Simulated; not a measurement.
Consider the formal exchange of groups at a Zn–O bond: `[BH2][Zn][OH]` + `CC` → `[BH2][Zn][CH2]C` + H₂O.

Computed with an electronic-structure code on PBE0-D4/def2-TZVP structures; ΔE is electronic, products minus reactants. CBS: MP2 limit from def2 TZ/QZ plus the TZ coupled-cluster correction, frozen cores. This one scheme is used for every species. Functionals use def2-TZVPP. B3LYP here is the variant with VWN-RPA as its local correlation; programs differ in this. Scalar relativity is left out up to krypton. One conformer a species, not always the lowest.

`[BH2][Zn][OH]`:

Cartesian coordinates in Å:
```
B -0.339 1.425 -0.259
Zn 0.250 -0.495 0.077
O 0.880 -2.141 0.351
H -1.488 1.756 -0.207
H 0.445 2.291 -0.521
H 0.253 -2.835 0.559
```

`CC`:

Z-matrix (Å, degrees):
```
C
C 1 1.519
H 1 1.093 2 111.4
H 1 1.093 2 111.4 3 120.0
H 1 1.093 2 111.4 3 -120.0
H 2 1.093 1 111.4 3 180.0
H 2 1.093 1 111.4 3 -60.0
H 2 1.093 1 111.4 3 60.0
```

`[BH2][Zn][CH2]C`:

Cartesian coordinates in Å:
```
B 2.756 -1.258 -0.149
Zn 0.792 -0.599 -0.315
C -1.064 0.028 -0.472
C -1.489 1.084 0.549
H 3.699 -0.518 -0.206
H 3.043 -2.413 0.013
H -1.203 0.417 -1.488
H -1.725 -0.844 -0.403
H -1.403 0.717 1.576
H -0.876 1.987 0.484
H -2.530 1.397 0.411
```

H₂O:

Z-matrix (Å, degrees):
```
O
H 1 0.960
H 1 0.960 2 105.1
```

| level | ΔE (kJ/mol) |
| --- | --- |
| r2SCAN-D4 | 99.8 |
| B3LYP-D4 | 97.6 |
| ωB97M-V | 92.1 |
| CCSD/CBS(def2) | 93.2 |

Task: What does CCSD(T)/CBS give? (An estimate is asked.)

Result: The calculation gave: +91.4 kJ/mol. The listed levels differ from it by 8.4, 6.2, 0.7, 1.8 kJ/mol.

Largest T1 diagnostic among the species: 0.017.

The D4 term adds −4.3 kJ/mol with B3LYP and −2.4 kJ/mol with PBE0; it sums over pairs of atoms, weighted by their polarisabilities, and B3LYP, whose exchange is more repulsive, gets the larger term. From PBE to PBE0 (25 % exact exchange), in def2-TZVPP and without D4, ΔE moves by −3.9 kJ/mol.

CCSD(T)/CBS has its own doubt, a few kJ/mol, so smaller differences from it don't rank the levels.

Wall times of runs on species here (3 to 11 atoms): PBE0-D4/def2-TZVPP single point (4 runs), 0.2 to 2.9 s each on 2 to 4 threads; B97M-V/def2-TZVPP single point (3 runs), 0.55 to 7.5 s each on 2 threads; r2SCAN-D4/def2-TZVPP single point (4 runs), 0.45 to 4.6 s each on 2 to 4 threads; CCSD(T)/def2-TZVPP single point (2 runs), 0.3 to 6 s each on 2 threads; PBE0-D4/def2-TZVP relaxation (4 runs), 0.8 to 50 s each on 2 to 4 threads; PBE0-D4/def2-TZVP vibrational analysis (3 runs), 0.8 to 62 s each on 2 threads. They ran on Arm Neoverse V1 or Arm Neoverse V2 (where recorded). Some hosts were shared, so the times are rough. The program was a development build.
